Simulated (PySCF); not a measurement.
HIn, charge +1, quartet, at a GFN2-xTB geometry of the parent state (such geometries of metal compounds can be far from the true shape) (a state made from the parent by changing its charge; the spin is typed, not shown lowest) (core potentials on In).

Here is a job for PySCF.
```python
from pyscf import gto, scf

mol = gto.Mole()
mol.atom = '''
    In   -0.00000000   -0.00000000   -0.03940380
    H     0.00000000    0.00000000    1.93078643
'''
mol.basis = 'def2-svp'
mol.ecp = {'In': 'def2-svp'}
mol.charge = 1
mol.spin = 3
mol.verbose = 4
mol.build()

mf = scf.ROHF(mol)
mf.kernel()
```

Task: What does this run give for the Mulliken (on the basis functions themselves) charges in atom order, number of basis functions, nuclear repulsion energy, total energy, <S^2>?

Result: 
* **Mulliken (on the basis functions themselves) charges in atom order**: In1 0.83, H2 0.17
* **number of basis functions**: 31
* **nuclear repulsion energy**: 5.6404 Eh
* **total energy**: -189.342844 Ha
* **<S^2>**: 3.750

These values belong to the state on which the SCF converged, which isn't shown to be the lowest.
